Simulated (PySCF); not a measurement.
**Electron correlation in Es(56+) (einsteinium, charge +56)**

Starting occupation: [Kr] 4d7, 4d3/2 with m_j = -3/2, -1/2, +1/2, +3/2, 4d5/2 with m_j = +1/2, +3/2, +5/2. All numbers are calculated (PySCF 2.14, X2C-1e with screened-nucleus spin-orbit coupling, Gaussian nucleus, in an uncontracted even-tempered set (16 s from 9.2 bohr⁻², ratio 2.8; 14 p from 12 bohr⁻², ratio 2.8; 9 d from 12 bohr⁻², ratio 2.8; 3 f from 49 bohr⁻², ratio 3)). Frozen: [Ar] 3d10; 15 electrons correlated; the 90 highest virtual spinors left out.

MP2 pair energies summed by pair of shells (mhartree):

```csv
pair,energy,share (%)
4d3/2-4p3/2,-53.35,17.5
4d5/2-4p3/2,-49.20,16.2
4d3/2-4d5/2,-46.72,15.3
4d3/2-4d3/2,-31.75,10.4
4p3/2-4p3/2,-20.24,6.6
4p1/2-4p3/2,-15.48,5.1
4d3/2-4s1/2,-14.71,4.8
4d3/2-4p1/2,-13.83,4.5
4p3/2-4s1/2,-13.48,4.4
4d5/2-4p1/2,-10.73,3.5
4d5/2-4s1/2,-10.25,3.4
4d5/2-4d5/2,-9.68,3.2
4p1/2-4s1/2,-7.24,2.4
4p1/2-4p1/2,-4.36,1.4
4s1/2-4s1/2,-3.37,1.1
```

Total MP2 correlation energy: -304.39 mhartree.

At this charge the one-electron X2C treatment keeps the bare 1/r₁₂, with no two-electron picture change or Breit term. The effect here is smaller than on the frozen 1s shell.

Cost: the PySCF run behind this took 0.46 s of wall time on one thread of Intel Xeon 6975P-C. The host was shared with other jobs, which can slow a run. Work shared with other runs, such as the integrals, isn't counted.
